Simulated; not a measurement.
Calculated with an electronic-structure code (gas phase, PBE0-D4/def2-TZVP geometries, no zero-point term in ΔE). CCSD(T)/CBS is the MP2 limit (def2-TZVPP, def2-QZVPP) plus CCSD(T) − MP2 in def2-TZVPP, frozen cores. Functionals use def2-TZVPP. One conformer a species, not always the lowest.

Consider the ligand exchange at a B–C bond: `BCN[SiH3]` + `SBS` → `BSBS` + `CN[SiH3]`.

| level | ΔE (kJ/mol) |
| --- | --- |
| ωB97M-V | -71.3 |
| PBE-QIDH | -77.7 |

Question: What does CCSD(T)/CBS give? (An estimate is asked.)

Answer: The calculation gave: -77.5 kJ/mol. The listed levels differ from it by 6.2, -0.2 kJ/mol.

Largest T1 diagnostic among the species: 0.015.

In def2-TZVPP, CCSD(T) changes the Hartree–Fock value by −5.7 kJ/mol (the triples alone add −2.6 kJ/mol) and MP2 changes it by −9.4 kJ/mol. At CCSD(T), def2-SVP lies −4.5 kJ/mol from the extrapolated value and def2-TZVPP −0.5 kJ/mol. Leaving LDA and LC-ωPBE aside and taking each functional with its dispersion term where it has one, the values, not all of them listed here, spread over 7.6 kJ/mol, from PBE-QIDH to CAM-B3LYP-D4. LDA lies +5.8 kJ/mol from PBE without D4.

CCSD(T)/CBS has its own doubt, a few kJ/mol and more with outer-core shells, so smaller differences from it don't rank the levels.

Wall-clock times of runs on species here (6 to 12 atoms): LC-wPBE/def2-TZVPP single point (2 runs), 2.2 to 2.5 s each; PBE0-D4/def2-TZVP vibrational analysis (4 runs), 46 s to 2.8 min each. They ran on 2 threads of Intel Xeon 6975P-C or Intel Xeon Platinum 8124M (where recorded). Some hosts were shared, so the times are rough. The program was a development build.
